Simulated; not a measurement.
Species: Mc. Configuration: [Rn] 5f14 6d10 7s2 7p3 (a chosen configuration; the ground configuration is not known). All-electron calculation, non-relativistic Kohn-Sham, revPBE, spin-polarised, spherical densities, point nucleus; open shells are filled with parallel spins first (spin-orbit coupling, left out, can overturn this in heavy ions); relativity is left out, which matters for an element this heavy. Program: a radial shooting solver on a logarithmic mesh with Libxc functionals.

Normalised radial functions P(r) = r R(r), r in bohr:

```
   r/bohr * 6p up, o 6d up, + 7p down (the largest magnitude, 1.12, reaches the edge; | marks zero, & curves that meet)
 0.002198                             &
 0.003027                             &
 0.004202                             &*
 0.005787                             &*
 0.007969                             o+*
  0.01106                             o+ *
  0.01523                             |&  *
  0.02115                             |o+  *
  0.02912                             | +o  *
  0.04011                             |+  &
  0.05568                            *+     o
  0.07667                      *    + |     o
   0.1056                      *    + | o
   0.1466                        o    |+*
   0.2019                    o        |  +       *
   0.2802                           o |+  *
   0.3859                 *       +   |         o
   0.5314                  *       +  |          o
   0.7377                        o    |   +       *
    1.016        o                    |      +                   *
     1.41      o                     +|                    *
    1.942               o   +         |        *
    2.675              +        o     | *
    3.713                +           o*
    5.113                     +       &
    7.041                          +  &
    9.775                            +&
```

6p up: eigenvalue -75.530 eV, 4 radial nodes at r = 0.0514, 0.138, 0.301, 0.634 bohr, <r> = 1.16 bohr, 90 % of the charge inside 1.65 bohr. 6d up: eigenvalue -28.145 eV, 3 radial nodes at r = 0.119, 0.295, 0.674 bohr, <r> = 1.42 bohr, 90 % of the charge inside 2.09 bohr. 7p down (empty): eigenvalue -3.365 eV, 5 radial nodes at r = 0.0514, 0.138, 0.299, 0.616, 1.39 bohr, <r> = 3.45 bohr, 90 % of the charge inside 5.21 bohr.

Timing: the run behind this took 0.37 s (wall time) on one thread of Arm Neoverse N1. The host was shared, so the time is rough.
